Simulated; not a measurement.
Rg I, configuration [Rn] 5f14 6d10 7s1 (a chosen configuration; the ground configuration is not known).

All-electron calculation, non-relativistic Kohn-Sham, PBE, spin-polarised, spherical densities, point nucleus; open shells are filled with parallel spins first (spin-orbit coupling, left out, can overturn this in heavy ions); relativity is left out, which matters for an element this heavy. Program: a radial shooting solver on a logarithmic mesh with Libxc functionals.

Energy parts (Ry):
| part | energy |
|---|---|
| total | -80163.1456 |
| kinetic | 80149.8718 |
| electron-nucleus | -190066.4777 |
| Hartree | 30937.8582 |
| exchange-correlation | -1184.3980 |

Orbitals (lengths in bohr, moments of r in powers of bohr; <r^-3> diverges for s and p1/2; r(max) is where P^2 peaks):
1s up: occ. 1; eigenvalue (Ry) -10903.36; r(max) 0.009040; <r> 0.01361; <r^4> 1.537e-07
1s down: occ. 1; eigenvalue (Ry) -10903.36; r(max) 0.009040; <r> 0.01361; <r^4> 1.537e-07
2s up: occ. 1; eigenvalue (Ry) -1964.638; r(max) 0.04867; <r> 0.05656; <r^4> 0.00002333
2s down: occ. 1; eigenvalue (Ry) -1964.638; r(max) 0.04867; <r> 0.05656; <r^4> 0.00002333
2p up: occ. 3; eigenvalue (Ry) -1912.534; r(max) 0.03758; <r> 0.04759; <r^-3> 50540; <r^4> 0.00001431
2p down: occ. 3; eigenvalue (Ry) -1912.534; r(max) 0.03758; <r> 0.04759; <r^-3> 50540; <r^4> 0.00001431
3s up: occ. 1; eigenvalue (Ry) -527.2673; r(max) 0.1300; <r> 0.1388; <r^4> 0.0007081
3s down: occ. 1; eigenvalue (Ry) -527.2672; r(max) 0.1300; <r> 0.1388; <r^4> 0.0007081
3p up: occ. 3; eigenvalue (Ry) -500.6971; r(max) 0.1214; <r> 0.1311; <r^-3> 11900; <r^4> 0.0006028
3p down: occ. 3; eigenvalue (Ry) -500.6969; r(max) 0.1214; <r> 0.1311; <r^-3> 11900; <r^4> 0.0006028
3d up: occ. 5; eigenvalue (Ry) -451.0164; r(max) 0.09386; <r> 0.1127; <r^-3> 2210; <r^4> 0.0003701
3d down: occ. 5; eigenvalue (Ry) -451.0163; r(max) 0.09386; <r> 0.1127; <r^-3> 2210; <r^4> 0.0003701
4s up: occ. 1; eigenvalue (Ry) -147.4937; r(max) 0.2769; <r> 0.2868; <r^4> 0.01197
4s down: occ. 1; eigenvalue (Ry) -147.4934; r(max) 0.2769; <r> 0.2868; <r^4> 0.01197
4p up: occ. 3; eigenvalue (Ry) -134.4216; r(max) 0.2723; <r> 0.2837; <r^-3> 3364; <r^4> 0.01184
4p down: occ. 3; eigenvalue (Ry) -134.4214; r(max) 0.2723; <r> 0.2837; <r^-3> 3364; <r^4> 0.01184
4d up: occ. 5; eigenvalue (Ry) -109.8418; r(max) 0.2581; <r> 0.2749; <r^-3> 587.8; <r^4> 0.01120
4d down: occ. 5; eigenvalue (Ry) -109.8416; r(max) 0.2581; <r> 0.2749; <r^-3> 587.8; <r^4> 0.01120
4f up: occ. 7; eigenvalue (Ry) -75.20308; r(max) 0.2117; <r> 0.2534; <r^-3> 166.4; <r^4> 0.009049
4f down: occ. 7; eigenvalue (Ry) -75.20294; r(max) 0.2117; <r> 0.2534; <r^-3> 166.4; <r^4> 0.009049
5s up: occ. 1; eigenvalue (Ry) -35.32482; r(max) 0.5426; <r> 0.5619; <r^4> 0.1711
5s down: occ. 1; eigenvalue (Ry) -35.32445; r(max) 0.5426; <r> 0.5619; <r^4> 0.1711
5p up: occ. 3; eigenvalue (Ry) -29.62785; r(max) 0.5510; <r> 0.5754; <r^-3> 939.8; <r^4> 0.1925
5p down: occ. 3; eigenvalue (Ry) -29.62744; r(max) 0.5510; <r> 0.5754; <r^-3> 939.8; <r^4> 0.1925
5d up: occ. 5; eigenvalue (Ry) -19.28146; r(max) 0.5690; <r> 0.6080; <r^-3> 146.7; <r^4> 0.2544
5d down: occ. 5; eigenvalue (Ry) -19.28095; r(max) 0.5690; <r> 0.6080; <r^-3> 146.7; <r^4> 0.2544
5f up: occ. 7; eigenvalue (Ry) -6.09611; r(max) 0.6077; <r> 0.6984; <r^-3> 30.99; <r^4> 0.5278
5f down: occ. 7; eigenvalue (Ry) -6.09546; r(max) 0.6077; <r> 0.6984; <r^-3> 30.99; <r^4> 0.5277
6s up: occ. 1; eigenvalue (Ry) -5.25398; r(max) 1.101; <r> 1.192; <r^4> 3.564
6s down: occ. 1; eigenvalue (Ry) -5.25375; r(max) 1.101; <r> 1.192; <r^4> 3.554
6p up: occ. 3; eigenvalue (Ry) -3.41581; r(max) 1.173; <r> 1.301; <r^-3> 174.0; <r^4> 5.319
6p down: occ. 3; eigenvalue (Ry) -3.41453; r(max) 1.173; <r> 1.300; <r^-3> 174.2; <r^4> 5.278
6d up: occ. 5; eigenvalue (Ry) -0.63681; r(max) 1.420; <r> 1.787; <r^-3> 15.51; <r^4> 26.20
6d down: occ. 5; eigenvalue (Ry) -0.62387; r(max) 1.417; <r> 1.768; <r^-3> 15.81; <r^4> 24.58
7s up: occ. 1; eigenvalue (Ry) -0.29465; r(max) 2.976; <r> 3.661; <r^4> 399.4
7s down: occ. 0; eigenvalue (Ry) -0.24666; r(max) 2.961; <r> 3.634; <r^4> 385.6

The highest occupied level is 7s up at -4.009 eV. The electron density at the nucleus is 9.933e+05 e/bohr^3. Spin moment in Bohr magnetons: 1. Summed over all electrons, <r^2> = 85.01 bohr^2, which gives a Langevin (diamagnetic) susceptibility term of -67.3 x 10^-6 cm^3/mol.

Time and hardware: the run behind this needed 0.83 s of wall time on one thread (processor not recorded).
